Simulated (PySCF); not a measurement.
Lowest empty level (eV) of eight silicon and germanium compounds: PBE beside B3LYP, computed with PySCF for isolated molecules in the bases named; differences from unrounded values. The eight are the first of their class met in an unordered collection, after screening for sound electronic states; none was chosen by its value. Each molecule has one DFT geometry for both levels.

```
molecule                                                basis  B3LYP    PBE  difference
--------------------------------------------------  ---------  -----  -----  ----------
C2H4FNOSi, SMILES O=C/N=C/[SiH2]F                   def2-TZVP  -2.58  -3.38       -0.81
C3H8Si2, SMILES C=C1C[SiH2][SiH2]1                  def2-TZVP  -0.89  -1.65       -0.76
Si(H)(vinyl)(NH2)2 (C₂H₈N₂Si), SMILES C=C[SiH](N)N  def2-TZVP  -0.53  -1.30       -0.77
Si(CCH)2(H)(Me) (C5H6Si), SMILES C#C[SiH](C)C#C     def2-TZVP  -0.63  -1.36       -0.72
C2H7ClSi2, SMILES C=C[SiH2][SiH2]Cl                 def2-TZVP  -1.25  -2.00       -0.74
Si(H)(Me)(NH2)2 (CH8N2Si), SMILES C[SiH](N)N        def2-TZVP   0.50   0.04       -0.45
C₃H₇ClSi, SMILES Cl/C=C/[SiH2]C                     def2-TZVP  -0.89  -1.64       -0.75
FH6NOSi2, SMILES O[Si@](N)(F)[SiH3]                 def2-TZVP  -0.23  -0.87       -0.64
```

PBE lies below B3LYP in 8 and above it in 0 of the eight; the mean signed difference is -0.71 and the largest -0.81 eV.
